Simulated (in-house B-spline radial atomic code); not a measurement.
Whole-atom quantities along the 73-electron series, configuration [Xe] 4f14 5d5. Breit and QED terms are first order and not part of the total energy; the density at the nucleus is averaged over the nuclear charge. Computed with an all-electron radial atomic-structure program (B-spline basis): Dirac-Hartree-Fock, average of the configuration, finite nuclei.

| ion | Z | E/Z² (Eh) | Σ<r²> (bohr²) | n(0)/Z³ (bohr⁻³) | Lamb diamagnetic shielding (ppm) | repulsion over attraction | Breit energy (eV) | self-energy (eV) | vacuum polarisation (eV) | Dirac less non-relativistic energy (Eh) |
| --- | --- | --- | --- | --- | --- | --- | --- | --- | --- | --- |
| Re2+ | 75 | -2.9701 | 42.044 | 3.3573 | 9882.08 | 0.1477 | 480.79 | 401.34 | -73.383 | -923.12 |
| Os3+ | 76 | -2.9898 | 36.855 | 3.4867 | 10087.4 | 0.1466 | 503.61 | 422.5 | -78.366 | -980.42 |
| Ir4+ | 77 | -3.0095 | 33.048 | 3.6358 | 10294.4 | 0.14542 | 527.24 | 444.6 | -83.675 | -1040.68 |
| Pt5+ | 78 | -3.0291 | 30.047 | 3.7845 | 10503.2 | 0.1442 | 551.7 | 467.68 | -89.304 | -1103.94 |
| Au6+ | 79 | -3.0487 | 27.581 | 3.9451 | 10713.9 | 0.14293 | 577 | 491.78 | -95.289 | -1170.35 |
| Hg7+ | 80 | -3.0681 | 25.496 | 4.1093 | 10926.7 | 0.14164 | 603.17 | 516.95 | -101.64 | -1240.02 |
| Tl8+ | 81 | -3.0876 | 23.699 | 4.2878 | 11141.9 | 0.14032 | 630.24 | 543.24 | -108.4 | -1313.13 |
| Pb9+ | 82 | -3.107 | 22.127 | 4.4715 | 11359.4 | 0.13898 | 658.22 | 570.69 | -115.57 | -1389.78 |
| Bi10+ | 83 | -3.1263 | 20.737 | 4.6673 | 11579.4 | 0.13763 | 687.13 | 599.35 | -123.19 | -1470.13 |
| Po11+ | 84 | -3.1457 | 19.497 | 4.8654 | 11802.1 | 0.13626 | 717 | 629.28 | -131.27 | -1554.3 |
| At12+ | 85 | -3.165 | 18.381 | 5.1022 | 12027.7 | 0.13489 | 747.88 | 660.52 | -139.92 | -1642.62 |
| Rn13+ | 86 | -3.1842 | 17.372 | 5.2736 | 12255.7 | 0.13351 | 779.72 | 693.11 | -148.95 | -1734.7 |
| Fr14+ | 87 | -3.2035 | 16.453 | 5.5224 | 12487.3 | 0.13213 | 812.65 | 727.15 | -158.7 | -1831.48 |
| Ra15+ | 88 | -3.2228 | 15.613 | 5.7749 | 12722 | 0.13074 | 846.64 | 762.71 | -169.03 | -1932.74 |
| Ac16+ | 89 | -3.2421 | 14.842 | 6.085 | 12960.5 | 0.12934 | 881.76 | 799.87 | -180.14 | -2038.98 |
| Th17+ | 90 | -3.2614 | 14.132 | 6.3176 | 13201.6 | 0.12795 | 917.95 | 838.67 | -191.71 | -2149.58 |
| Pa18+ | 91 | -3.2808 | 13.475 | 6.6873 | 13447.7 | 0.12655 | 955.38 | 879.26 | -204.36 | -2266.05 |
| U19+ | 92 | -3.3001 | 12.867 | 6.9189 | 13696.1 | 0.12516 | 993.91 | 921.66 | -217.38 | -2386.87 |
| Np20+ | 93 | -3.3196 | 12.301 | 7.355 | 13950.4 | 0.12376 | 1033.8 | 966.08 | -231.79 | -2514.47 |
| Pu21+ | 94 | -3.339 | 11.773 | 7.6184 | 14207.1 | 0.12238 | 1074.82 | 1012.52 | -246.55 | -2646.57 |
| Am22+ | 95 | -3.3585 | 11.281 | 8.0081 | 14469.3 | 0.12098 | 1117.23 | 1061.14 | -262.61 | -2785.44 |
| Cm23+ | 96 | -3.3782 | 10.819 | 8.5129 | 14737.3 | 0.11959 | 1161.07 | 1112.01 | -280.05 | -2931.27 |
| Bk24+ | 97 | -3.398 | 10.387 | 8.9714 | 15009.5 | 0.11819 | 1206.25 | 1165.15 | -298.4 | -3083.2 |
| Cf25+ | 98 | -3.4178 | 9.9806 | 9.4308 | 15286.6 | 0.11681 | 1252.84 | 1220.68 | -317.88 | -3241.81 |
| Es26+ | 99 | -3.4377 | 9.5982 | 9.9432 | 15569.5 | 0.11542 | 1300.95 | 1278.71 | -338.76 | -3407.77 |

(1) With what power of Z does the column «vacuum polarisation (eV)» change over this range?

## Answers

(1) A fit of the logarithm of its size against log Z from Z = 75 to 99 has slope 5.50.

Cost: 50 timed runs behind this took 0.07 to 2 s of wall time each (median 0.53 s), on one thread (processor not recorded).
